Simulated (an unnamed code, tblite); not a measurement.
Forces on the cluster CoC4 at its r2SCAN-D4/def2-SVP geometry. Charge 0, multiplicity 2.

The xTB rows come from tblite. At PBE-D4/def2-TZVP, r2SCANh-D4/def2-TZVP the charge 0 doublet is spin-contaminated (final ⟨S²⟩ up to 1.48, 0.75 for a pure state). The order of the spin states hangs on the level: the quartet lies 0.43 eV below the doublet at PBE0-D4/def2-TZVP, but 0.88 eV above it at GFN2-xTB. Another isomer (doublet) lies 0.17 eV lower at PBE0-D4/def2-TZVP.

GFN2-xTB (tblite), largest force 1.94 eV/Å:

```xyz
5
positions Å, forces eV/Å
Co   -0.582   -0.230   -0.950   -0.172    0.120    0.030
C     1.189   -1.073   -0.635   -0.987    1.239    1.113
C    -0.144    0.569    0.810   -0.390   -0.144   -0.617
C     0.833   -0.286    0.336    0.421   -0.513   -0.454
C    -1.296    1.019    0.439    1.129   -0.702   -0.072
```

PBE-D4/def2-TZVP (unnamed code), largest force 0.94 eV/Å:

```
Co 0.259 0.179 0.549
C -0.127 -0.096 -0.280
C 0.642 -0.587 -0.349
C -0.274 0.374 0.353
C -0.501 0.130 -0.272
```

r2SCANh-D4/def2-TZVP (unnamed code), largest force 1.07 eV/Å:

```
Co -0.200 -0.057 -0.291
C -0.172 0.532 0.727
C -0.556 0.113 -0.348
C -0.019 -0.247 -0.442
C 0.947 -0.341 0.354
```

Wall time of the runs with 5 atoms in the input: PBE-D4/def2-TZVP single point in the unnamed code, 13 s on 4 threads; r2SCANh-D4/def2-TZVP single point in the unnamed code, 33 s on 4 threads. They ran on Arm Neoverse N1. Each time covers all that its run computed. The hosts were shared, and the unnamed code was a development build.
